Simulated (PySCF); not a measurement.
Stepwise substitution at one centre (In OCH3-N(CH3)2). Gas-phase values, no solvent. One relaxed conformer stands for each flexible species; it need not be the lowest. Strings in code marks are SMILES.

These are PBE-D3(BJ)/def2-TZVP // PBE0-D4/def2-SVP in PySCF 2.14.0 values and carry that method's errors. 

```
species                                                            HOMO–LUMO gap (eV)  HOMO (eV)
-----------------------------------------------------------------  ------------------  ---------
0 of 3 OCH3 replaced by N(CH3)2 (`C[O][In]([O]C)[O]C`)                           3.19      -6.07
1 of 3 OCH3 replaced by N(CH3)2                                                  2.53      -4.94
2 of 3 OCH3 replaced by N(CH3)2 (`C[O][In]([N](C)C)[N](C)C`)                     2.57      -4.55
3 of 3 OCH3 replaced by N(CH3)2 (`[In]([N](C)C)([N](C)C)[N](C)C`)                2.78      -4.39
```
